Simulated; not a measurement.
Task: Ds, configuration [Rn] 5f14 6d9 7s1 (a chosen configuration; the ground configuration is not known). All-electron calculation, scalar-relativistic Kohn-Sham, LDA (Slater exchange, Perdew-Wang correlation), spin-polarised, spherical densities, finite nucleus; open shells are filled with parallel spins first (spin-orbit coupling, left out, can overturn this in heavy ions); Fermi nuclear charge, rms radius 6.05 fm (estimated from 0.836 A^(1/3) + 0.57 fm); hard spherical wall at 7 bohr. Program: a radial shooting solver on a logarithmic mesh with Libxc functionals. Some entries of the table are withheld. Estimate them.

orbital  occ.  eigenvalue (hartree)  r(max) (bohr)
1s up       1             -6717.290       0.005542
1s down     1             -6717.290       0.005542
2s up       1             -1355.007        0.03558
2s down     1             -1355.005        0.03558
2p up       3             -1032.016        0.03265
2p down     3             -1032.015        0.03265
3s up       1             -361.0525         0.1027
3s down     1             -361.0517         0.1027
3p up       3             -274.6415         0.1106
3p down     3             -274.6407         0.1106
3d up       5             -219.9741        0.09151
3d down     5             -219.9731        0.09151
4s up       1             -101.7672         0.2275
4s down     1             -101.7659         0.2275
4p up       3             -73.77934         0.2533
4p down     3             -73.77805         0.2533
4d up       5             -52.98118         0.2559
4d down     5             -52.97974         0.2559
4f up       7             -33.35655         0.2158
4f down     7             -33.35519         0.2158
5s up       1             -25.70703         0.4543
5s down     1             -25.70449         0.4543
5p up       3             -16.41672         0.5185
5p down     3             -16.41413         0.5185
5d up       5              -8.91377         0.5715
5d down     5              -8.91074         0.5715
6s up       1              -4.35035         0.9106
6s down     1              -4.34052         0.9103
5f up       7              -2.04524         0.6400
5f down     7              -2.03992         0.6399
6p up       3              -1.94711          1.109
6p down     3              -1.92938          1.107
7s up       1              -0.30978          2.221
7s down     0              -0.27852          2.225
6d up       5              -0.22393          1.498
6d down     4              -0.19479          1.491
7p up       0              -0.00834          3.322
7p down     0               0.01246          3.399
7d up       0                   (1)          4.634
7d down     0                   (2)          4.671
6f up       0                   (3)          4.543
6f down     0                   (4)          4.604

Result: 
(1) 7d up eigenvalue (hartree): 0.24880
(2) 7d down eigenvalue (hartree): 0.26015
(3) 6f up eigenvalue (hartree): 0.34269
(4) 6f down eigenvalue (hartree): 0.35608

Run time: the run behind this needed 0.27 s of wall time on one thread (processor not recorded).
